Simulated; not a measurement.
Molecule: C3H11NOSi (charge 0, singlet). 
Structure (B3LYP-D3(BJ)/def2-TZVP minimum search):
```
C
H 1 1.0979
H 1 1.0979 2 107.30
O 1 1.4215 2 110.03 3 119.69
C 1 1.5175 2 109.88 3 -119.43
H 5 1.0930 1 108.45 2 -63.32
H 5 1.0930 6 106.70 1 116.64
C 5 1.5258 6 110.41 7 120.01
H 8 1.0907 5 111.11 6 -58.88
H 8 1.0927 9 107.63 5 -122.12
H 8 1.0927 9 107.63 10 -115.76
Si 4 1.6499 1 123.46 2 -59.01
N 12 1.7063 4 112.50 1 180.00
H 13 1.0076 12 120.85 4 73.98
H 13 1.0076 14 111.21 12 150.76
H 12 1.4828 4 108.67 1 60.32
H 12 1.4828 16 110.78 4 119.32
```

Basis-set convergence of Hartree-Fock and CCSD(T) correlation energies (hartree) with the program. Correlated levels leave the core frozen unless marked. Spin-orbit coupling is left out. No relativistic terms.

```tsv
basis	functions	E(HF)	E(corr, CCSD(T))
cc-pV(D+d)Z	148	-538.34034	-0.98537
cc-pV(T+d)Z	343	-538.44138	-1.20497
cc-pV(Q+d)Z	669	-538.46383	-1.27379
```

Extrapolating the two largest sets (X = 3 and 4) as X^-3: E(corr) = (64·(-1.27379) - 27·(-1.20497))/37 = -1.3240 Eh, an estimate of the basis-set limit. The largest set recovers 96.2 % of it, the smallest 74.4 %.
